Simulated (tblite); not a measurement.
C4H10OSSi.
Numbering: `[CH3:1][C:2](=[O:3])[CH2:4][S:5][CH2:6][SiH3:7]` (hydrogens: H8, H9, H10 on C1; H11, H12 on C4; H13, H14 on C6; H15, H16, H17 on Si7)

Cartesian coordinates in Å at the GFN2-xTB level; atoms count from 1:
```xyz
17
C4H10OSSi angstrom
C     -2.7117   -0.2273    0.3582
C     -1.5429   -0.7146   -0.4527
O     -1.0812   -1.8266   -0.3584
C     -0.9231    0.3250   -1.3472
S      0.2879    1.1981   -0.2742
C      1.5737   -0.0762   -0.1526
Si     2.8420    0.3873    1.1922
H     -2.9715   -0.9550    1.1223
H     -2.4736    0.7293    0.8172
H     -3.5636   -0.0833   -0.3050
H     -0.3805   -0.1118   -2.1845
H     -1.6307    1.0794   -1.6807
H      1.0781   -1.0166    0.0850
H      2.0403   -0.1659   -1.1333
H      2.1416    0.5419    2.4647
H      3.4984    1.6374    0.8114
H      3.8096   -0.7089    1.2461
```

All values are computed: GFN2-xTB (tblite) harmonic vibrations without scaling, gas phase. Against measured fundamentals such values can be off by several per cent, at times by over 20. Modes of hydrogen on silicon can be 10 to 20 % off. One conformer, not necessarily the lowest.

Harmonic wavenumbers (cm⁻¹): 34.7, 60.3, 85.5, 121.7, 127.3, 148.3, 154.3, 237.4, 382.2, 503.6, 511.0, 522.7, 547.6, 697.4, 700.9, 743.3, 768.8, 775.0, 783.4, 799.8, 839.5, 895.8, 980.1, 991.9, 1077.3, 1088.2, 1161.3, 1181.0, 1194.9, 1367.0, 1410.3, 1432.1, 1449.8, 1455.6, 1751.0, 2273.3, 2282.6, 2296.5, 2971.4, 2981.5, 2993.5, 3014.1, 3027.8, 3037.5, 3057.1.

A = 3275, B = 886.8, C = 814.5 MHz; mass 134.022 u (most abundant isotopes); point group C1, symmetry number 1.

Problem. What is the zero-point energy?

Solution. Half the sum of the wavenumbers: 27458 cm⁻¹ = 78.51 kcal/mol.

Problem. Give the ideal-gas entropy at 350 K and 1 bar in the rigid-rotor, harmonic-oscillator model (classical rotation).

Solution. Translation 41.41, rotation 29.78, vibration 38.30: S = 109.5 cal/(mol K).

Problem. And Cp and H(350 K) − H(0)?

Solution. Cp = 43.07 cal/(mol K), of which vibrations give 35.12 (their classical limit is 45 R = 89.4); H(350 K) − H(0) = 9.36 kcal/mol without the zero-point energy, 6.58 from vibrations.

Problem. Blend soft modes into free rotors: weight 1/[1 + (100 cm⁻¹/ν̃)⁴] for the oscillator and the rest for a rotor with moment μB/(μ + B), μ = h/(8π²ν), B = 10⁻⁴⁴ kg m². What vibrational entropy results?

Solution. 34.41 cal/(mol K) in place of 38.30, which changes −T·S at 350 K by +1.36 kcal/mol.

Problem. Which modes carry the vibrational entropy at 350 K?

Solution. 34.7 cm⁻¹: 5.86; 60.3 cm⁻¹: 4.76; 85.5 cm⁻¹: 4.08; 121.7 cm⁻¹: 3.38; 127.3 cm⁻¹: 3.30; 148.3 cm⁻¹: 3.00 cal/(mol K); the other 39 give 13.92 together.

Hindered rotation and anharmonicity are outside this model. Other conformers, if any are populated, would add a mixing term that is left out. The structure is chiral; the term R ln 2 for an equal mix with its mirror image is left out.

The GFN2-xTB harmonic vibrations run behind this (17 atoms in its input) needed 1 s of wall time on one thread of Arm Neoverse N1, with a peak memory of 0.18 GiB. The host was shared with other jobs, which can slow a run.
